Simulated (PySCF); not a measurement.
**Atomic charges by several schemes**

C7H13OP.
Structure used (GFN2-xTB), in Å, numbered top down from 1:
```
atom  x, y, z in Å
C1     3.719    0.636   -0.582
C2     2.489    0.225   -0.290
P3     1.071    1.262   -0.702
C4    -0.288    0.383   -0.169
O5    -1.529    0.900   -0.336
C6    -1.631    2.154   -0.952
C7    -0.378   -0.964    0.506
C8    -1.027   -0.808    1.884
C9    -1.185   -1.926   -0.368
H10    4.589    0.043   -0.350
H11    3.898    1.583   -1.064
H12    2.344   -0.731    0.194
H13   -2.692    2.393   -0.994
H14   -1.209    2.129   -1.963
H15   -1.095    2.917   -0.375
H16    0.621   -1.381    0.642
H17   -1.098   -1.777    2.373
H18   -2.025   -0.392    1.781
H19   -0.434   -0.144    2.509
H20   -2.188   -1.536   -0.525
H21   -0.705   -2.052   -1.336
H22   -1.258   -2.897    0.115
```

Density: PBE0/pcSseg-1 (PySCF); schemes: Mulliken, IAO, Hirshfeld and ESP-fitted. One conformer (not necessarily the lowest) at the GFN2-xTB geometry, without solvent, vibrations or thermal averaging. GFN2-xTB frequencies show an imaginary mode (59i cm⁻¹), so this geometry is no minimum at that level.

Question: Atoms with like bonding are taken together and averaged. At which atom do the 4 schemes differ most?

Answer: At P3: from -0.328 (ESP-fitted) to +0.324 e (Mulliken), 0.652 e apart.

Question: For which atoms does the sign change between the 4 schemes (beyond +0.03 e in one, beyond −0.03 e in another)?

Answer: C2, P3, C4 and C7. Atomic charges aren't observables, and each scheme defines them in its own way.

Question: What partial charge does each atom carry?

Answer: In e; atoms taken as equivalent share a row and are averaged (×n: the atom named and its like, n in all):

| atom | environment | Mulliken | IAO | Hirshfeld | ESP-fitted |
| --- | --- | --- | --- | --- | --- |
| C1 | terminal =CH2 carbon | -0.139 | -0.304 | -0.100 | -0.455 |
| C2 | alkene CH carbon | -0.477 | -0.328 | -0.105 | +0.052 |
| P3 | phosphorus bonded to 2 C | +0.324 | +0.195 | +0.012 | -0.328 |
| C4 | carbon bonded to C, O and P | -0.069 | -0.012 | +0.041 | +0.240 |
| O5 | ether oxygen | -0.446 | -0.297 | -0.072 | -0.176 |
| C6 | methoxy carbon | -0.047 | -0.213 | -0.039 | -0.181 |
| C7 | sp3 CH carbon | -0.340 | -0.100 | -0.026 | +0.126 |
| C8/C9 | methyl carbon | -0.201 | -0.415 | -0.121 | -0.447 |
| H10 | vinylic hydrogen | +0.120 | +0.153 | +0.047 | +0.168 |
| H11 | vinylic hydrogen | +0.117 | +0.148 | +0.042 | +0.222 |
| H12 | vinylic hydrogen | +0.129 | +0.140 | +0.040 | +0.073 |
| H13/H14/H15 | methyl hydrogen | +0.128 | +0.151 | +0.044 | +0.115 |
| H16 | methine hydrogen | +0.141 | +0.133 | +0.041 | +0.089 |
| H17 (×6) | methyl hydrogen | +0.117 | +0.143 | +0.038 | +0.120 |

Mean size of the charges over all atoms: IAO 0.189 e, ESP-fitted 0.185 e, Mulliken 0.174 e, Hirshfeld 0.053 e. Each set sums to the total charge, 0, to within 0.001 e. The Mulliken scheme counts on each atom the diagonal of the density matrix times the overlap matrix over that atom's basis functions. The IAO scheme counts the electrons in orthogonalised intrinsic atomic orbitals, a minimal basis polarised so that it spans the occupied orbitals exactly.

Some averages cover members that differ in this geometry: H17 (×6), ESP-fitted +0.101 to +0.136; C8/C9, ESP-fitted -0.462 to -0.433 e.

Question: Sum the charges by element, for elements with more than one atom.

Answer: 
| element | atoms | Mulliken | IAO | Hirshfeld | ESP-fitted |
| --- | --- | --- | --- | --- | --- |
| C | 7 | -1.473 | -1.787 | -0.471 | -1.114 |
| H | 13 | +1.594 | +1.889 | +0.531 | +1.618 |

Question: How many electrons does the IAO scheme count on P3?

Answer: Z − q = 15 − (+0.195) = 14.805.

Question: How closely do the schemes follow one another over all atoms?

Answer: Correlation coefficient and root-mean-square difference: IAO with Hirshfeld 0.97, 0.155 e; Mulliken with IAO 0.86, 0.112 e; Hirshfeld with ESP-fitted 0.80, 0.176 e; Mulliken with Hirshfeld 0.80, 0.164 e; IAO with ESP-fitted 0.71, 0.164 e; Mulliken with ESP-fitted 0.33, 0.248 e.

The run behind these numbers computed NMR shieldings as well. Hardware: Arm Neoverse V2, one thread, shared host with 96 logical CPUs at a one-minute load of 38. Cost: 46 s, 1.1 GiB resident at most.
